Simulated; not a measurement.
Consider the cleavage of the Ge–B bond: `C[B](C)[GeH3]` + `CC(O)=S` → `CC(=S)[O][GeH3]` + `CBC`.

Computed with an electronic-structure code on PBE0-D4/def2-TZVP structures; ΔE is electronic, products minus reactants. CBS: MP2 limit from def2 TZ/QZ plus the TZ coupled-cluster correction, frozen cores. DFT in def2-TZVPP. For Ge outer-core shells are correlated without core-valence functions, which leaves a few kJ/mol of doubt a bond. Scalar relativity is left out up to krypton. Each species was taken in one conformer, which may not be the lowest.

(1) Is it downhill or uphill in electronic energy at CCSD(T)/CBS, and by how much? (An estimate is asked.)

(2) What do these levels give: PBE0-D4, revPBE, r2SCANh, CAM-B3LYP, RPA@PBE/def2-TZVPP, CCSD(T)/def2-TZVPP? (An estimate is asked.)

Largest T1 diagnostic among the species: 0.017.

## Answers

(1) The program gave: Nearly level: ΔE = -0.2 kcal/mol.

(2) The program gave: PBE0-D4 2.1, revPBE 2.7, r2SCANh 0.7, CAM-B3LYP -1.5, RPA@PBE/def2-TZVPP -1.3, CCSD(T)/def2-TZVPP -0.8 kcal/mol.

Leaving LDA and LC-ωPBE aside and taking each functional with its dispersion term where it has one, the values, not all of them listed here, spread over 5.0 kcal/mol, from BHLYP-D4 to PBE-D4. LDA lies +1.3 kcal/mol from PBE without D4. In def2-TZVPP, CCSD(T) changes the Hartree–Fock value by +4.1 kcal/mol (the triples alone add +0.2 kcal/mol) and MP2 changes it by +3.1 kcal/mol. From BLYP to BHLYP (50 % exact exchange), in def2-TZVPP and without D4, ΔE moves by −1.6 kcal/mol.

Wall times of runs on species here (8 to 13 atoms): PBE-D4/def2-TZVPP single point (4 runs), 2.2 to 12 s each; LC-wPBE/def2-TZVPP single point (2 runs), 2.6 to 3.9 s each; PBE0-D4/def2-TZVP relaxation (4 runs), 18 s to 2.3 min each; PBE0-D4/def2-TZVP vibrational analysis (4 runs), 88 s to 4.2 min each. They ran on 2 to 4 threads of Arm Neoverse V1 or Intel Xeon at 2.5 GHz (where recorded). Some hosts were shared, and the program was a development build.
